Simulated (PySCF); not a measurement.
Atoms are numbered as in `[CH:1]#[C:2][C:3](=[CH2:4])[C:5]([F:6])=[C:7]([F:8])[F:9]`. Hydrogens are named by the atom that carries them. Ha(C4) is cis to C2; Hb(C4) is trans to C2.

Geometry: GFN2-xTB; GIAO absolute shieldings from PySCF 2.14, gas phase, non-relativistic, averaged over equivalent atoms.

At PBE0/3-21G (87 basis functions, 16 s wall time on 1 thread of an Intel Xeon Platinum 8259CL, shared host):
| atoms | σ (ppm) |
| --- | --- |
| C7 | 60.2 |
| C5 | 86.0 |
| C4 | 94.7 |
| C3 | 101.6 |
| C1 | 128.5 |
| C2 | 137.1 |
| F9 | 300.1 |
| F8 | 304.0 |
| F6 | 393.3 |
| Hb(C4) | 26.98 |
| Ha(C4) | 27.05 |
| H(C1) | 30.09 |

Task: What do these become at PBE0/6-31++G**?

Result: 
```json
{"atoms": "C7", "σ at PBE0/6-31++G**": "41.1", "change": "-19.1"}
{"atoms": "C5", "σ at PBE0/6-31++G**": "67.7", "change": "-18.3"}
{"atoms": "C4", "σ at PBE0/6-31++G**": "77.2", "change": "-17.5"}
{"atoms": "C3", "σ at PBE0/6-31++G**": "81.1", "change": "-20.5"}
{"atoms": "C1", "σ at PBE0/6-31++G**": "116.6", "change": "-11.9"}
{"atoms": "C2", "σ at PBE0/6-31++G**": "122.1", "change": "-15.0"}
{"atoms": "F9", "σ at PBE0/6-31++G**": "281.4", "change": "-18.7"}
{"atoms": "F8", "σ at PBE0/6-31++G**": "287.4", "change": "-16.6"}
{"atoms": "F6", "σ at PBE0/6-31++G**": "371.0", "change": "-22.3"}
{"atoms": "Hb(C4)", "σ at PBE0/6-31++G**": "25.65", "change": "-1.33"}
{"atoms": "Ha(C4)", "σ at PBE0/6-31++G**": "25.73", "change": "-1.32"}
{"atoms": "H(C1)", "σ at PBE0/6-31++G**": "29.06", "change": "-1.03"}
```

The largest change is at F6 (vinylic fluorine). Cost: 180 basis functions, 30 s wall time on 1 thread of an Intel Xeon Platinum 8259CL, shared host. The order of the carbon signals is the same at both levels.
